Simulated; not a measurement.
Consider the redistribution: `NB(N)Cl` + `CC(F)[TeH]` → `CB(N)Cl` + `NC(F)[TeH]`.

Gas-phase electronic energies from the program, PBE0-D4/def2-TZVP geometries. CBS: MP2 limit from def2 TZ/QZ plus the TZ coupled-cluster correction, frozen cores. This one scheme is used for every species. DFT in def2-TZVPP. B3LYP here is the variant with VWN-RPA as its local correlation; programs differ in this. Elements past krypton have def2 core potentials. For Te outer-core shells are correlated without core-valence functions, which leaves a few kJ/mol of doubt a bond. Each species was taken in one conformer, which may not be the lowest.

(1) Is it downhill or uphill in electronic energy at CCSD(T)/CBS, and by how much? (Best estimate.)

(2) What do these levels give: r2SCAN-D4, B3LYP-D4, ωB97M-V, r2SCAN, B3LYP, CCSD/def2-TZVPP? (An estimate is asked.)

Largest T1 diagnostic among the species: 0.012.

Results:

(1) Computed: Uphill: ΔE = +1.01 eV.

(2) The calculation gave: r2SCAN-D4 0.92, B3LYP-D4 0.96, ωB97M-V 0.98, r2SCAN 0.92, B3LYP 0.95, CCSD/def2-TZVPP 1.02 eV.

From PBE to PBE0 (25 % exact exchange), in def2-TZVPP and without D4, ΔE moves by +0.07 eV. In def2-TZVPP, CCSD(T) changes the Hartree–Fock value by −0.10 eV (the triples alone add −0.03 eV) and MP2 changes it by −0.08 eV. Leaving LDA and LC-ωPBE aside and taking each functional with its dispersion term where it has one, the values, not all of them listed here, spread over 0.17 eV, from revPBE-D4 to BHLYP-D4.

Wall times of runs on species here (8 to 9 atoms): revPBE-D4/def2-TZVPP single point (4 runs), 0.95 to 1.9 s each; BHLYP-D4/def2-TZVPP single point (4 runs), 1.2 to 3.3 s each; B97M-V/def2-TZVPP single point (4 runs), 3.3 to 6.5 s each; PBE0-D4/def2-TZVP vibrational analysis (4 runs), 43 s to 2.1 min each. They ran on 2 to 4 threads of various AMD EPYC and Arm Neoverse processors. The hosts were shared with other jobs. The program was a development build.
